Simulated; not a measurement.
Species: the bohrium ion Bh+. Configuration: [Rn] 5f14 6d3.5 7s2 6f0.5 (fractional occupations, a model configuration).

All-electron calculation, scalar-relativistic Kohn-Sham, RPBE, spin-polarised, spherical densities, finite nucleus; open shells are filled with parallel spins first (spin-orbit coupling, left out, can overturn this in heavy ions); Fermi nuclear charge, rms radius 5.97 fm (estimated from 0.836 A^(1/3) + 0.57 fm). Program: a radial shooting solver on a logarithmic mesh with Libxc functionals.

Energy parts (eV):
| part | energy |
|---|---|
| total | -1128740.30 |
| kinetic | 1439652.50 |
| electron-nucleus | -2958216.14 |
| Hartree | 406855.89 |
| exchange-correlation | -17032.54 |

Orbitals (lengths in bohr, moments of r in powers of bohr; <r^-3> diverges for s and p1/2):
orbital  occ.  eigenvalue (eV)   <r^-3>
1s up       1        -169881.9        -
1s down     1        -169881.9        -
2s up       1        -33831.58        -
2s down     1        -33831.49        -
2p up       3        -26223.39    93230
2p down     3        -26223.30    93230
3s up       1        -8953.605        -
3s down     1        -8953.579        -
3p up       3        -6908.296    24050
3p down     3        -6908.269    24050
3d up       5        -5541.542     2257
3d down     5        -5541.483     2257
4s up       1        -2493.880        -
4s down     1        -2493.810        -
4p up       3        -1830.548     6832
4p down     3        -1830.486     6832
4d up       5        -1309.712    600.5
4d down     5        -1309.637    600.5
4f up       7        -807.6643    140.4
4f down     7        -807.5933    140.4
5s up       1        -621.1080        -
5s down     1        -620.9313        -
5p up       3        -403.8398     1871
5p down     3        -403.6955     1870
5d up       5        -218.9589    142.0
5d down     5        -218.8279    142.0
5f up       7         -49.6433    21.46
5f down     7         -49.2526    21.66
6s up       1        -111.0742        -
6s down     1        -110.2507        -
6p up       3         -57.4787    321.4
6p down     3         -55.7783    331.1
6d up     3.5         -17.0318    12.60
6d down     0         -14.6823    12.58
6f up     0.5          -2.1696  0.01748
7s up       1         -18.2424        -
7s down     1         -16.2740        -
7p up       0          -9.2272    36.18
7p down     0          -8.2235    29.56
7d up       0          -3.6255   0.7758

The highest occupied level is 6f up at -2.170 eV. The configuration is held as typed, so some empty levels lie below it. The electron density at the nucleus is 2.569e+07 e/bohr^3 (large components only). Summed over all electrons, <r^2> = 117.1 bohr^2, which gives a Langevin (diamagnetic) susceptibility term of -92.8 x 10^-6 cm^3/mol. Spin moment in Bohr magnetons: 4. The spin density at the nucleus is -5.4 e/bohr^3 (1s 0.0, 2s -6.3, 3s 2.3, 4s 3.8, 5s 1.5, 6s -114.2, 7s 107.4). The density falls to 0.001 e/bohr^3 at r = 4.29 bohr.

Run time: the calculation behind this took 0.7 s (wall time) on one thread (processor not recorded).
